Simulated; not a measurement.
Dispersion coefficients C6 (hartree bohr^6) between ground-configuration atoms and ions, from the Casimir-Polder integral (3/pi) of alpha_A(iw) alpha_B(iw). Method: scalar-relativistic Kohn-Sham, LDA (Slater exchange, VWN5 correlation), spin-polarised, spherical densities, finite nucleus; open shells are filled with parallel spins first (spin-orbit coupling, left out, can overturn this in heavy ions); Fermi nuclear charge, rms radius of each element as measured or else 0.836 A^(1/3) + 0.57 fm; computed with a radial shooting solver on a logarithmic mesh with Libxc functionals. Response by self-consistent Sternheimer equations with the Hartree and adiabatic LDA kernel, the relativistic mass of each level held fixed and spin-orbit coupling left out. For heavy and open-shell atoms this level of theory can miss by tens of per cent.

| C6 | Pa | Ru+ | Dy+ | Sb+ | N+ |
|---|---|---|---|---|---|
| Pa | 2625 |  |  |  |  |
| Ru+ | 459.6 | 106.2 |  |  |  |
| Dy+ | 1156 | 211.2 | 512.3 |  |  |
| Sb+ | 660.5 | 145.2 | 300.4 | 201.8 |  |
| N+ | 120.7 | 29.67 | 56.05 | 40.16 | 8.399 |

Static polarisabilities (bohr^3): Pa ([Rn] 5f2 6d1 7s2) 153.6, Ru+ ([Kr] 4d7) 16.59, Dy+ ([Xe] 4f10 6s1) 63.07, Sb+ ([Kr] 4d10 5s2 5p2) 24.64, N+ ([He] 2s2 2p2) 3.883. The combination rule 2 Ca Cb / ((alpha_b/alpha_a) Ca + (alpha_a/alpha_b) Cb) gives 1156 for Dy+-Pa, against 1156 from the integral.

Time and hardware: 5 timed runs behind this took 0.48 to 10 s of wall time each (median 2.7 s), on one thread (processor not recorded).
